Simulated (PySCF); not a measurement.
Compound: C6H10OSi2.
Z-matrix (Å and degrees, GFN2-xTB geometry), rows numbered from 1:
```
C 
C   1  1.3192
C   2  1.5009  1  124.53
C   3  1.4978  2  108.85  1  -116.27
C   4  1.3400  3  121.60  2  -101.01
C   5  1.4673  4  122.40  3   178.13
O   6  1.2157  5  122.45  4  -178.63
Si  6  1.9411  5  114.55  4     1.16
Si  4  1.9069  3  119.99  2    76.46
H   1  1.0777  2  121.82  3    -0.81
H   1  1.0768  2  121.91  3   179.94
H   2  1.0824  1  120.67  3  -179.05
H   3  1.0946  2  109.09  1   123.19
H   3  1.0917  2  109.52  1     3.86
H   5  1.0857  4  121.84  3    -2.03
H   8  1.4638  6  108.71  5  -123.76
H   8  1.4643  6  108.59  5   119.39
H   9  1.4679  4  107.95  3   -56.10
H   9  1.4702  4  106.96  3    57.90
```

Probes without a nucleus sit at each ring's centroid and 1 Å off its mean plane on both sides; NICS is minus the shielding there, NICSzz its component along the normal. Level: GIAO PBE0/pcSseg-1 (PySCF, non-relativistic, gas phase) on the GFN2-xTB geometry, one conformer.

Ring bond lengths (Å), with Mayer bond orders in brackets: C4–C5 1.340 (1.71), C5–C6 1.467 (1.01), C6–Si8 1.941 (0.83), Si8–Si9 2.304 (0.91), Si9–C4 1.907 (0.83).

**Question.** What do the NICS probes read (ppm)?

**Answer.** 
```csv
ring,type,NICS(0),"NICS(1), two faces","NICS(1)zz, two faces",rms pucker (Å),"centre to ring atoms, mean (Å)"
C4–C5–C6–Si8–Si9,"5-membered ring with 2 Si; formal bonds 1 double, 4 single",2.3,-2.2 / -2.5,-1.1 / -1.3,0.01,1.51
```

**Question.** What do they say, and how far can they be read as aromaticity?

**Answer.** 
- C4–C5–C6–Si8–Si9: mean NICS(1)zz -1.2 ppm, near zero. Si8, Si9 have four or more neighbours, and the NICS criterion for π rings isn't applied.

**Question.** What is the mean of the two in-plane components of NICS at the second NICS(1) probe listed for ring C4–C5–C6–Si8–Si9, 1 Å off the ring?

**Answer.** The isotropic value is a third of the trace: (3 × -2.5 − (-1.3))/2 = -3.1 ppm.

**Question.** List the ring angles and the Hirshfeld charges of the ring atoms.

**Answer.** 
- C4–C5–C6–Si8–Si9: C4 118.4° (-0.048 e), C5 122.4° (-0.062 e), C6 114.5° (+0.063 e), Si8 92.0° (+0.230 e), Si9 92.7° (+0.226 e); sum 540.0° against 540° for a flat convex ring.

On Intel Xeon at 2.50 GHz, one thread, no GPU, shared host, this took 3.2 min wall, 2.6 min CPU (grids of density and orbitals included) and 1.1 GiB of memory at its peak. This is the whole shielding run at PBE0/pcSseg-1, SCF included.
